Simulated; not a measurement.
The numbers below are computed, except where a source is named.
The fermium ion Fm3+, configuration [Rn] 5f9 6d1 7p1 (not the ground configuration). Code: a radial shooting solver on a logarithmic mesh with Libxc functionals. Model: scalar-relativistic Kohn-Sham, PBEsol, spin-unpolarised, spherical densities, point nucleus. Some entries of the table are withheld. Estimate them.

orbital,occ.,eigenvalue (eV),<r> (bohr),<1/r> (bohr^-1)
1s,2,-142995.8,0.01196,145.0
2s,2,-27668.07,0.05022,34.16
2p,6,-22188.28,0.04812,26.91
3s,2,-7200.920,0.1299,12.45
3p,6,-5710.726,0.1364,10.45
3d,10,-4594.348,0.1247,9.592
4s,2,-1954.436,0.2790,5.454
4p,6,-1470.133,0.3048,4.665
4d,10,-1044.928,0.3149,4.208
4f,14,-614.8919,0.3046,3.870
5s,2,-485.2170,0.5652,2.528
5p,6,(1),0.6415,2.143
5d,10,-183.1412,0.7375,1.808
6s,2,-101.4458,1.209,1.103
6p,6,-62.6222,1.486,0.8726
5f,9,-48.4265,1.001,(2)
6d,1,(3),2.097,0.6040
7p,1,-20.2083,3.472,0.3620

Answer. 
(1) 5p eigenvalue (eV): -329.5221
(2) 5f <1/r> (bohr^-1): 1.308
(3) 6d eigenvalue (eV): -29.4803

The run behind this took 0.18 s (wall time) on one thread (processor not recorded).
